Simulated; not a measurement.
**Worked example: C2H8InN + Ga(OH)2 → C2H7InN + GaH(OH)2**

Species: C2H8InN `C[N](C)[InH2]`, singlet; Ga(OH)2, doublet; C2H7InN `C[N](C)[InH]`, doublet; GaH(OH)2, singlet. A radical takes H: the energy is the difference in strength between the In–H bond broken and the Ga–H bond made.

Shapes, held fixed at every level: PBE0-D4/def2-TZVP. Flexible molecules stand in one conformer, not always the lowest. Programs: an electronic-structure code. Electronic energies: no zero-point or thermal term.

At CCSD(T)/def2-TZVPP; 1 Eh = 2625.50 kJ/mol:

| species | energy (Eh) |
| --- | --- |
| C2H8InN | -324.999034 |
| Ga(OH)2 | -2074.960413 |
| C2H7InN | -324.378305 |
| GaH(OH)2 | -2075.596349 |

**Question.** Work out ΔE of the reaction at this level.

**Answer.** 
1. Products less reactants: (-324.378305) + (-2075.596349) − [(-324.999034) + (-2074.960413)] = -0.015207 Eh = -39.9 kJ/mol.

Other levels give -41.5 (CCSD/def2-TZVPP) to -34.8 kJ/mol (PBE-D4/def2-TZVPP). No measured value is set beside it here. Open shells run unrestricted. For atoms past krypton def2 sets carry core potentials with scalar relativity. Relativity is left out for Ga. Outer-core shells of Ga, In are correlated in most correlated rows, in sets that cover them unevenly.

Timing: 31 timed runs behind this (inputs of 5 to 12 atoms) needed 1 s to 2.9 min of wall time each (median 5.5 s), on 2 to 4 threads of AMD EPYC 7R13 or Arm Neoverse V1 (where recorded), plus one NVIDIA H100 GPU for one of the runs. Some hosts and some GPUs were shared, and the program was a development build.
